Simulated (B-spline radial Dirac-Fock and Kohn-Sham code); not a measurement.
# No⁴⁺: non-radiative channels of the 2p1/2 vacancy

System: nobelium as No⁴⁺, [Rn] 5f12.

The computed values come from a radial B-spline solver: independent-particle rates on relativistic LDA orbitals of the hole state (multipoles up to L = 3, Coulomb Auger matrix elements, transition energies from Dirac-Fock). Kinetic energies are configuration averages from the vacuum level; the two-hole energies are estimated from single-hole states.

```
transition  kinetic energy (eV)  width (meV)  share (%)
   L2-L3M3                498.3          207        3.6
   L2-L3M4               1154.3         1260       21.9
   L2-L3M5               1455.0          268        4.6
   L2-L3N2               4381.8          277        4.8
   L2-L3N4               5136.2          266        4.6
   L2-M1M2              13173.8          174        3.0
   L2-M2M3              15141.6          375        6.5
   L2-M2M5              16097.6          211        3.6
   L2-M3M4              17348.5          173        3.0
   L2-M4M5              18303.3          452        7.8
```

Coster-Kronig rates are the weakest part of this model and often come out 1.5 to 2.5 times too large. The listed channels hold 63 % of the non-radiative rate. Summed by principal shells, of 5.78 eV in all: LMM 32.9 %, LLM 30.1 %, LMN 15.2 %, LLN 12.1 %, LMO 3.6 %, LLO 2.8 %.
